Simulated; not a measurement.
Program: an electronic-structure code. Geometries: PBE0-D4/def2-TZVP. ΔE: electronic, gas phase. CCSD(T)/CBS adds triple-zeta CCSD(T) − MP2 to the extrapolated MP2 energy (def2 sets, frozen cores). Functionals use def2-TZVPP. For Se outer-core shells are correlated without core-valence functions, which leaves a few kJ/mol of doubt a bond. Scalar relativity is left out up to krypton. Each species was taken in one conformer, which may not be the lowest.

`N=[C](O)[AlH][F]` + `P[SiH2][SeH]` → `[F][AlH][PH2]` + `N=C(O)[SiH2][SeH]`  (redistribution)

(1) Is it downhill or uphill in electronic energy at CCSD(T)/CBS, and by how much? (Estimate.)

(2) What do these levels give: PBE-D4, PBE0-D4, PBE, r2SCAN, MP2/def2-TZVPP, CCSD/def2-TZVPP, CCSD(T)/def2-TZVPP, HF/def2-QZVPP, MP2/def2-QZVPP, HF/CBS(def2), MP2/CBS(def2), CCSD/CBS(def2)? (Best estimate.)

Largest T1 diagnostic among the species: 0.015.

Results:

(1) Computed: Downhill: ΔE = -16.8 kJ/mol.

(2) The program gave: PBE-D4 -14.8, PBE0-D4 -16.3, PBE -14.9, r2SCAN -17.2, MP2/def2-TZVPP -16.9, CCSD/def2-TZVPP -17.6, CCSD(T)/def2-TZVPP -17.4, HF/def2-QZVPP -18.8, MP2/def2-QZVPP -16.6, HF/CBS(def2) -18.8, MP2/CBS(def2) -16.3, CCSD/CBS(def2) -17.0 kJ/mol.

Wall times of runs on species here (6 to 10 atoms): PBE-D4/def2-TZVPP single point (4 runs), 1.4 to 3.4 s each on 2 to 4 threads; PBE0-D4/def2-TZVP vibrational analysis (3 runs), 34 s to 2.6 min each on 2 threads. They ran on various AMD EPYC, Arm Neoverse and Intel Xeon processors. The hosts were shared, so the times are rough. The program was a development build.
